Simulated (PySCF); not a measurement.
CH₈FNSi₂. Atoms are numbered in the order given.

```xyz
13

N     -0.0953    -1.7243     0.9609
C      0.2582    -0.7643    -0.0967
Si     1.7938     0.2514     0.3858
Si    -1.2823     0.3312    -0.1375
F     -1.2487     1.3597    -1.4227
H      0.7182    -2.2499     1.3051
H     -0.7736    -2.4179     0.6222
H      0.4766    -1.1971    -1.1075
H      2.1668     1.1640    -0.7479
H      1.5390     1.0576     1.6290
H      2.9332    -0.6990     0.6608
H     -1.3723     1.1524     1.1127
H     -2.4934    -0.5483    -0.2923
```

Geometry optimised at PBE-D3(BJ)/def2-SVP. The structure was generated by enumeration; whether it is a known compound was not checked. One conformer was computed; it need not be the lowest.

Computed with HF/def2-TZVP run with PySCF.

ESP charges are fitted to the potential on shells at 1.4 to 2.0 van der Waals radii. Atomic charges (e):

```json
[
 {"atom": "N1", "Löwdin": "-0.17", "ESP fit": "-0.95", "Mulliken": "?", "IAO": "-0.59", "meta-Löwdin": "-0.51"},
 {"atom": "C2", "Löwdin": "-0.54", "ESP fit": "-0.05", "Mulliken": "-0.27", "IAO": "-0.59", "meta-Löwdin": "-0.47"},
 {"atom": "Si3", "Löwdin": "0.32", "ESP fit": "0.30", "Mulliken": "0.28", "IAO": "0.80", "meta-Löwdin": "0.64"},
 {"atom": "Si4", "Löwdin": "0.31", "ESP fit": "0.62", "Mulliken": "0.71", "IAO": "1.26", "meta-Löwdin": "1.10"},
 {"atom": "F5", "Löwdin": "-0.10", "ESP fit": "-0.34", "Mulliken": "?", "IAO": "-0.60", "meta-Löwdin": "-0.57"},
 {"atom": "H6", "Löwdin": "0.15", "ESP fit": "0.39", "Mulliken": "?", "IAO": "0.24", "meta-Löwdin": "0.21"},
 {"atom": "H7", "Löwdin": "0.15", "ESP fit": "0.37", "Mulliken": "?", "IAO": "0.25", "meta-Löwdin": "0.21"},
 {"atom": "H8", "Löwdin": "0.13", "ESP fit": "0.09", "Mulliken": "0.11", "IAO": "0.11", "meta-Löwdin": "0.09"},
 {"atom": "H9", "Löwdin": "-0.05", "ESP fit": "-0.08", "Mulliken": "-0.04", "IAO": "-0.16", "meta-Löwdin": "-0.13"},
 {"atom": "H10", "Löwdin": "-0.05", "ESP fit": "-0.06", "Mulliken": "-0.04", "IAO": "-0.17", "meta-Löwdin": "-0.13"},
 {"atom": "H11", "Löwdin": "-0.05", "ESP fit": "-0.09", "Mulliken": "-0.06", "IAO": "-0.17", "meta-Löwdin": "-0.14"},
 {"atom": "H12", "Löwdin": "-0.05", "ESP fit": "-0.09", "Mulliken": "?", "IAO": "-0.18", "meta-Löwdin": "-0.14"},
 {"atom": "H13", "Löwdin": "-0.05", "ESP fit": "-0.10", "Mulliken": "?", "IAO": "-0.19", "meta-Löwdin": "-0.15"}
]
```

Q: Some entries are withheld; supply them. (The exact figures need the calculation; the answer reports its results.)

A: 
- N1, Mulliken: -0.60
- F5, Mulliken: -0.45
- H6, Mulliken: 0.24
- H7, Mulliken: 0.24
- H12, Mulliken: -0.05
- H13, Mulliken: -0.07

Computed Mayer and Wiberg (Löwdin basis) orders of the bonds:
| bond | Mayer | Wiberg |
|---|---|---|
| N1–C2 | 0.87 | 1.40 |
| C2–Si3 | 0.95 | 1.10 |
| C2–Si4 | 0.97 | 1.08 |
| Si4–F5 | 0.91 | 1.56 |
| N1–H6 | 0.92 | 0.95 |
| N1–H7 | 0.93 | 0.95 |
| C2–H8 | 0.94 | 0.83 |
| Si3–H9 | 0.98 | 0.95 |
| Si3–H10 | 0.97 | 0.95 |
| Si3–H11 | 0.97 | 0.95 |
| Si4–H12 | 0.97 | 0.94 |
| Si4–H13 | 0.97 | 0.93 |
